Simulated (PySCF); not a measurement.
NMR data simulated for an unnamed compound:

¹H NMR (500 MHz, computed): δ 5.30 (m, 2H), 2.72 (s, 3H), -0.06 (br s, 1H).

¹³C{¹H} NMR (computed): δ 26.9 (CH3).

All values are calculated (PySCF 2.14.0 with density-fitted response routines): geometry from GFN2-xTB, NMR shieldings at PBE0/pcSseg-1/GIAO. One averaged value for each set of equivalent atoms, one computed conformer, non-relativistic Hamiltonian, gas phase.

Shifts are taken against calculated references (same method and geometry level): ¹H and ¹³C against TMS.

Q: Which of these does the molecule contain: a Si–CH3 group, an N-methyl group, an NH or NH2 group, an OH group, a benzene ring, a Si–H bond?

A: 
- A Si–CH3 group: no.
- An N-methyl group: yes (δC 26.9; δH 2.72 (s)).
- An NH or NH2 group: yes (δH -0.06 (br s)).
- An OH group: no.
- A benzene ring: no.
- A Si–H bond: yes (δH 5.30 (m)).

The data belong to SMILES CN[SiH2]F, CH₆FNSi; they needn't prove each group on their own.

Carbon signals by region: 1 below 50 ppm.

OH/NH shifts are gas-phase values; hydrogen bonding in solution moves them, usually downfield. Splittings by ¹⁹F in the carbon and heteronuclear signals aren't shown, as no couplings were computed. Shifts are as computed. Against solution values, carbons near 30 ppm lie about +3 ppm off and those near 130 ppm about +5 ppm. Of 1211 compounds with measured shifts, 218 miss one by over three times the rms of a fit or turn the order of signals round; such compounds aren't used in these exercises. No couplings were computed; multiplicities are counted from neighbouring protons, with m where these are inequivalent, close in shift, in a saturated or five-membered ring or joined by F or P, and br s for small geminal =CH2 splittings.

The PBE0/pcSseg-1 NMR shielding run behind this (10 atoms in its input) took 5.1 s (wall time) on one thread of Arm Neoverse V2, with a peak memory of 0.49 GiB. The host was shared with other jobs.
